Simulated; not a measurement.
Trial structure: [BH3]+ (intended: bonds B1–H2, B1–H3, B1–H4), every atom displaced at random, sigma 0.20 A.

```xyz
4

B     -0.0328    -0.0939    -0.0186
H     -0.8617     0.1137    -0.6060
H      0.3241    -0.6521     0.9670
H      0.5704     0.6323    -0.3424
```
Charge +1, spin multiplicity 2.

Calculation: frozen-core CCSD(T)/def2-TZVP, unrestricted as run.

After 9 energy evaluations the energy has fallen by 52.5 kcal/mol and the intended bonds are there. The end point (C2v): minimum.

Final geometry:
```xyz
4

B      0.0445    -0.1342     0.1818
H     -0.8163     0.1782    -0.7044
H      0.2696    -0.8183     1.1081
H      0.5022     0.7743    -0.5855
```

At the end point <S²> of the reference = 0.76. Bonds are judged by distance (1.2 times the sum of covalent radii, 1.32 for bridging hydrogen, 1.5 where pieces are held stiffly; atoms across a flat four-ring of two O, N, S or halogen bridges, and doubly bridged s-block atoms, are not joined).
